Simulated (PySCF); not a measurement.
## Computed structure and properties of [Y(NCS)2]+

System: [Y(NCS)2]+ (singlet); start: template (C2v). Method: PySCF 2.14.0, RKS PBE0, Y def2-SVP with ECP28, N def2-SVP, C def2-SVP, S def2-SVP; non-relativistic Hamiltonian with scalar-relativistic core potentials where named; density fitting; no spin-orbit coupling.

Input of the relaxation:

```python
mol = gto.M(atom='''
Y     -0.00000    -0.00000    -0.94291
N      2.08820    -0.00000    -0.00841
C      3.17440    -0.00000     0.47769
S      4.64400    -0.00000     1.13539
N     -2.08820     0.00000    -0.00841
C     -3.17440     0.00000     0.47769
S     -4.64400     0.00000     1.13539''',
    basis={'Y': 'def2-SVP', 'N': 'def2-SVP', 'C': 'def2-SVP', 'S': 'def2-SVP'},
    ecp={'Y': 'def2-SVP'},
    charge=1, spin=0)
mf = dft.RKS(mol, xc='PBE0')
mf.grids.atom_grid = (50, 194)
mf = mf.density_fit()  # fitting sets: Y def2-universal-JKFIT, N def2-universal-JKFIT, C def2-universal-JKFIT, S def2-universal-JKFIT
mf.conv_tol = 1e-08; mf.max_cycle = 55
mf.kernel(dm0)  # dm0: converged density of the start geometry
# quasi-Newton relaxation in Cartesian coordinates to a largest gradient under 0.00045 Eh/bohr, steps kept in the point group
```

Run from Python with OMP_NUM_THREADS=2; the lines above give its settings. Where DIIS fails, smearing, a level shift and second-order steps follow.
It took 94 s on 2 threads of Arm Neoverse V1, on a shared host, from the converged density of the start.

Course of the relaxation:

```json
{"step": "0", "energy above end (eV)": "1.0363", "largest force component within the symmetry (eV/Å)": "4.528"}
{"step": "1", "energy above end (eV)": "0.4331", "largest force component within the symmetry (eV/Å)": "1.965"}
{"step": "2", "energy above end (eV)": "0.1547", "largest force component within the symmetry (eV/Å)": "1.183"}
{"step": "3", "energy above end (eV)": "0.1193", "largest force component within the symmetry (eV/Å)": "0.385"}
{"step": "4", "energy above end (eV)": "0.0893", "largest force component within the symmetry (eV/Å)": "0.472"}
{"step": "5", "energy above end (eV)": "0.0385", "largest force component within the symmetry (eV/Å)": "0.513"}
{"step": "6", "energy above end (eV)": "0.0226", "largest force component within the symmetry (eV/Å)": "0.228"}
{"step": "7", "energy above end (eV)": "0.0183", "largest force component within the symmetry (eV/Å)": "0.178"}
{"step": "10", "energy above end (eV)": "0.0063", "largest force component within the symmetry (eV/Å)": "0.285"}
{"step": "11", "energy above end (eV)": "0.0029", "largest force component within the symmetry (eV/Å)": "0.311"}
{"step": "12", "energy above end (eV)": "0.0016", "largest force component within the symmetry (eV/Å)": "0.210"}
{"step": "13", "energy above end (eV)": "0.0002", "largest force component within the symmetry (eV/Å)": "0.058"}
{"step": "14", "energy above end (eV)": "0.0000", "largest force component within the symmetry (eV/Å)": "0.039"}
{"step": "15", "energy above end (eV)": "0.0000", "largest force component within the symmetry (eV/Å)": "0.011"}
```
(The steps between are left out.)

Relaxed geometry (C2v):

```xyz
7

Y     0.0000    0.0000   -1.3935
N     1.7135    0.0000   -0.2576
C     2.6371    0.0000    0.5413
S     3.8224    0.0000    1.5462
N    -1.7135    0.0000   -0.2576
C    -2.6371    0.0000    0.5413
S    -3.8224    0.0000    1.5462
```

```
    contact      Å
Y1–N2 (NCS)  2.056
Y1–N5 (NCS)  2.056
```

On the finer grid (75, 302):

```json
{
  "HOMO": "-11.07 eV",
  "LUMO": "-7.19 eV",
  "Dipole about the centre of mass": "8.12 D",
  "Set of Mulliken populations of Y1 outside the core potential": "s 2.18, p 6.16, d 1.20, f 0.09",
  "D3(BJ) dispersion energy (not in the energies)": "-0.223 eV"
}
```

```
atom  Mulliken (e)  Löwdin (e)  spin (e)
  Y1          1.37        0.98      0.00
  N2         -0.30       -0.17      0.00
  C3          0.07       -0.07      0.00
  S4          0.04        0.24      0.00
  N5         -0.30       -0.17      0.00
  C6          0.07       -0.07      0.00
  S7          0.04        0.24      0.00
```

On the grid (50, 194), as all that follows. Harmonic modes: a minimum within the noise of the softest modes; lowest 27 cm⁻¹ (negative: unstable), highest 2054 cm⁻¹, zero-point energy 0.591 eV.

Taking off one NCS (charge -1, singlet; the rest: singlet) in vacuum, both parts rigid, costs 13.16 eV; the small basis without counterpoise inflates it. Most of it is the attraction of opposite charges; other ways to part are cheaper, and one spin state was tried for the rest.

Rigid scan of NCS along the line from its metal:

(distance to N2 (Å), energy (eV)): (1.76, 1.422), (1.86, 0.547), (1.96, 0.119), (2.06, 0.000), (2.16, 0.091), (2.26, 0.318), (2.46, 0.992), (2.76, 2.148), (3.16, 3.479), (3.66, 4.496)

One start shape was tried, so this needn't be the lowest isomer.
